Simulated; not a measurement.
Program: an electronic-structure code. Geometries: PBE0-D4/def2-TZVP. ΔE: electronic, gas phase. CCSD(T)/CBS adds triple-zeta CCSD(T) − MP2 to the extrapolated MP2 energy (def2 sets, frozen cores). This one scheme is used for every species. Double bonds are as drawn, so ΔE can hold a change between cis and trans. Functionals use def2-TZVPP. B3LYP here is the variant with VWN-RPA as its local correlation; programs differ in this. One conformer a species, not always the lowest.

Reaction (substitution at a C–B bond): `CB/C=C/Cl` + H–F → `F/C=C/Cl` + `BC`

Problem. Is it downhill or uphill in electronic energy at CCSD(T)/CBS, and by how much? (An estimate is asked.)

Solution. Computed: Uphill: ΔE = +131.1 kJ/mol.

Problem. What do these levels give: r2SCAN-D4, B3LYP-D4, ωB97X-V, ωB97M-V, B2PLYP, r2SCAN, B3LYP, MP2/def2-TZVPP, MP2/def2-QZVPP, SCS-MP2/def2-QZVPP, HF/CBS(def2), MP2/CBS(def2)? (Best estimate.)

Solution. The calculation gave: r2SCAN-D4 120.6, B3LYP-D4 118.0, ωB97X-V 110.4, ωB97M-V 116.2, B2PLYP 119.3, r2SCAN 118.9, B3LYP 109.4, MP2/def2-TZVPP 139.2, MP2/def2-QZVPP 142.1, SCS-MP2/def2-QZVPP 129.7, HF/CBS(def2) 100.8, MP2/CBS(def2) 144.2 kJ/mol.

Largest T1 diagnostic among the species: 0.011.

The D4 term adds +8.6 kJ/mol with B3LYP and +4.9 kJ/mol with PBE0; it sums over pairs of atoms, weighted by their polarisabilities, and B3LYP, whose exchange is more repulsive, gets the larger term. In def2-TZVPP, CCSD(T) changes the Hartree–Fock value by +25.4 kJ/mol (the triples alone add +3.7 kJ/mol) and MP2 changes it by +38.5 kJ/mol.

Wall times of runs on species here (2 to 11 atoms): PBE0-D4/def2-TZVPP single point (4 runs), 0.15 to 2 s each on 2 to 4 threads; B97M-V/def2-TZVPP single point (3 runs), 0.45 to 5.5 s each on 2 threads; PBE0-D4/def2-TZVP relaxation (4 runs), 0.76 to 15 s each on 2 to 4 threads; PBE0-D4/def2-TZVP vibrational analysis (3 runs), 1.2 to 45 s each on 2 threads. The processor was Intel Xeon Platinum 8581C (where recorded). Some hosts were shared, and the program was a development build.
